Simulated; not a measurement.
The numbers below are computed, except where a source is named.
Species: the thorium ion Th49+. Configuration: [Kr] 4d5.

Level of theory: Dirac Kohn-Sham, PBE, spin-unpolarised, spherical densities, finite nucleus; open shells fill j = l - 1/2 first; Fermi nuclear charge, rms radius 5.7848 fm (a radial shooting solver on a logarithmic mesh with Libxc functionals).

Energy parts (hartree):
| part | energy |
|---|---|
| total | -24834.3698 |
| kinetic | 30380.1714 |
| electron-nucleus | -59995.2353 |
| Hartree | 5140.0768 |
| exchange-correlation | -359.3826 |

Orbitals (lengths in bohr, moments of r in powers of bohr; <r^-3> diverges for s and p1/2; r(max) is where P^2 peaks; r(90%) holds 90 % of the orbital's charge):
orbital  occ.  eigenvalue (hartree)      <r>  r(90%)  <r^-3>    r(max)  small-component weight
1s1/2       2             -4119.781  0.01411  0.0261       -  0.008453                1.21e-01
2s1/2       2             -836.2145  0.05845  0.0923       -   0.05020                2.84e-02
2p1/2       2             -809.7481  0.04744  0.0801       -   0.03601                2.85e-02
2p3/2       4             -683.5394  0.05738  0.0933   32650   0.04468                2.44e-02
3s1/2       2             -274.2931   0.1507   0.222       -    0.1409                9.91e-03
3p1/2       2             -262.3989   0.1416   0.214       -    0.1305                9.86e-03
3p3/2       4             -232.7924   0.1587   0.237    8253    0.1474                8.68e-03
3d3/2       4             -213.9608   0.1369   0.212    1462    0.1135                8.51e-03
3d5/2       6             -207.8463   0.1420   0.218    1141    0.1180                8.21e-03
4s1/2       2             -124.4488   0.3064   0.435       -    0.3015                4.24e-03
4p1/2       2             -119.1391   0.3019   0.433       -    0.2960                4.17e-03
4p3/2       4             -109.6495   0.3278   0.468    2737    0.3234                3.78e-03
4d3/2       4             -101.3841   0.3152   0.460   480.2    0.3063                3.62e-03
4d5/2       1             -99.43582   0.3223   0.469   369.7    0.3136                3.52e-03
5s1/2       0             -70.50178   0.5295   0.735       -    0.5445                2.24e-03
5p1/2       0             -67.95125   0.5305   0.741       -    0.5458                2.19e-03
5p3/2       0             -63.90619   0.5645   0.786    1191    0.5839                2.04e-03

The highest occupied level is 4d5/2 at -2705.8 eV. The electron density at the nucleus is 5.217e+06 e/bohr^3. The density falls to 0.001 e/bohr^3 at r = 0.88 bohr. For comparison, the ionisation energy in NIST's Atomic Spectra Database is 2737 eV (theoretical). In exact Kohn-Sham theory the highest level is minus the ionisation energy, but local and semilocal functionals leave it too shallow, through self-interaction and a potential that decays too fast; potentials with the right tail come closer. Summed over all electrons, <r^2> = 1.955 bohr^2, which gives a Langevin (diamagnetic) susceptibility term of -1.55 x 10^-6 cm^3/mol.

Beside tabulated values, note that spin-unpolarised runs miss the spin-polarisation part of the exchange energy of open shells.

Time and hardware: the run behind this took 0.1 s of wall time on one thread (processor not recorded).
